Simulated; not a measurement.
Results of a calculation; reference values are marked as such.
Species: Bk IV. Configuration: [Rn] 5f8. Code: a radial shooting solver on a logarithmic mesh with Libxc functionals. Model: scalar-relativistic Kohn-Sham, PBEsol, spin-polarised, spherical densities, point nucleus; open shells are filled with parallel spins first (spin-orbit coupling, left out, can overturn this in heavy ions). Some entries of the table are withheld. Estimate them.

| orbital | occ. | eigenvalue (hartree) | <r> (bohr) | r(max) (bohr) |
|---|---|---|---|---|
| 1s down | 1 | -4864.110 | 0.01257 | 0.007336 |
| 1s up | 1 | -4864.110 | 0.01257 | 0.007336 |
| 2s up | 1 | -929.2004 | 0.05276 | 0.04436 |
| 2s down | 1 | -929.1993 | 0.05276 | 0.04436 |
| 2p up | 3 | -755.7559 | 0.05000 | 0.03858 |
| 2p down | 3 | -755.7548 | 0.05000 | 0.03858 |
| 3s up | 1 | -239.3268 | 0.1363 | 0.1261 |
| 3s down | 1 | -239.2990 | 0.1363 | 0.1261 |
| 3p up | 3 | -191.8341 | 0.1420 | 0.1304 |
| 3p down | 3 | -191.8049 | 0.1420 | 0.1303 |
| 3d up | 5 | -154.2342 | 0.1295 | 0.1068 |
| 3d down | 5 | -154.2109 | 0.1295 | 0.1068 |
| 4s up | 1 | -63.59966 | 0.2936 | 0.2800 |
| 4s down | 1 | -63.58089 | 0.2936 | 0.2800 |
| 4p up | 3 | -48.13605 | 0.3189 | 0.3022 |
| 4p down | 3 | -48.11982 | 0.3189 | 0.3022 |
| 4d up | 5 | -33.83455 | 0.3299 | 0.3047 |
| 4d down | 5 | -33.81649 | 0.3299 | 0.3048 |
| 4f up | 7 | -19.09784 | 0.3215 | 0.2618 |
| 4f down | 7 | -19.07035 | 0.3214 | 0.2619 |
| 5s up | 1 | -15.28990 | 0.6010 | 0.5738 |
| 5s down | 1 | -15.20272 | 0.5997 | 0.5731 |
| 5p up | 3 | -10.39444 | 0.6801 | 0.6412 |
| 5p down | 3 | -10.28300 | 0.6783 | 0.6400 |
| 5d up | 5 | -5.58611 | 0.7887 | 0.7180 |
| 5d down | 5 | -5.45480 | 0.7868 | 0.7159 |
| 6s up | 1 | -3.08176 | 1.307 | 1.203 |
| 6s down | 1 | -2.96167 | 1.319 | 1.207 |
| 6p up | 3 | -1.89612 | 1.612 | 1.445 |
| 6p down | 3 | -1.80867 | 1.638 | 1.460 |
| 5f up | 7 | -1.22142 | 1.150 | (1) |
| 5f down | 1 | -1.09264 | 1.178 | (2) |

Answer. 
(1) 5f up r(max) (bohr): 0.8908
(2) 5f down r(max) (bohr): 0.8897

The run behind this took 0.49 s on one thread of Arm Neoverse N1. The host was shared with other jobs.
